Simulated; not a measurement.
Species: Fm5+. Configuration: [Rn] 5f9. All-electron calculation, scalar-relativistic Kohn-Sham, LB94 model potential, spin-polarised, spherical densities, finite nucleus; open shells are filled with parallel spins first (spin-orbit coupling, left out, can overturn this in heavy ions); Fermi nuclear charge, rms radius 5.89 fm (estimated from 0.836 A^(1/3) + 0.57 fm). Program: a radial shooting solver on a logarithmic mesh with Libxc functionals.

X-ray form factor f0, the Fourier transform of the density (f0(0) = 95):

| sin(theta)/lambda (1/angstrom) | f0 (electrons) |
|---|---|
| 0.05 | 94.247 |
| 0.1 | 92.088 |
| 0.15 | 88.795 |
| 0.2 | 84.737 |
| 0.25 | 80.298 |
| 0.3 | 75.802 |
| 0.4 | 67.460 |
| 0.5 | 60.474 |
| 0.6 | 54.742 |
| 0.8 | 45.863 |
| 1 | 39.230 |
| 1.25 | 32.914 |
| 1.5 | 27.879 |
| 2 | 20.280 |

Cost: the run behind this took 0.39 s on one thread (processor not recorded).
